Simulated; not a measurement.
The input (input.yaml):

```yaml
crystal:
  periodic: [false, false, false]
  atoms:
    - { symbol: Al, position_ang: [-0.3735, -1.5657, 0.2403] }
    - { symbol: F, position_ang: [-1.6679, 0.0513, 0.6512] }
    - { symbol: Cl, position_ang: [-1.3074, -2.7605, -1.0903] }
    - { symbol: Cl, position_ang: [0.5306, -1.8917, 2.0215] }
    - { symbol: H, position_ang: [0.4212, 1.0883, -0.3492] }
    - { symbol: "N", position_ang: [0.9088, -0.0689, -0.8194] }
    - { symbol: H, position_ang: [-1.1258, 1.1131, 0.4778] }
    - { symbol: O, position_ang: [-0.2567, 2.0052, 0.2276] }
    - { symbol: H, position_ang: [1.8975, -0.0852, -0.6076] }
    - { symbol: H, position_ang: [0.8001, -0.0397, -1.8245] }
    - { symbol: H, position_ang: [0.1731, 2.1539, 1.0724] }
magnetization:
  spin_polarized: true
basis:
  gaussian: { orbitals: STO-3G }
hamiltonian:
  xc: blyp
  dispersion: d4
md:
  timestep: 0.5
  n_steps: 150
  ensemble: nve
  temperature: 600.0
  initial_velocities: maxwell_boltzmann
  seed: 967544
```

Launched with:

```bash
$ dft run input.yaml --threads 1 --pin off --max-ram 2048MiB --backend cpu --events-out ev --progress --plain --runs-dir out
```

Hardware: 1 thread of Intel(R) Xeon(R) Platinum 8259CL CPU @ 2.50GHz (Skylake/Cascade Lake), with other jobs on the host.

Q: Roughly how long does this run take, and how much memory?

A: 14 min, with a peak of 0.15 GiB, for 151 ionic steps.
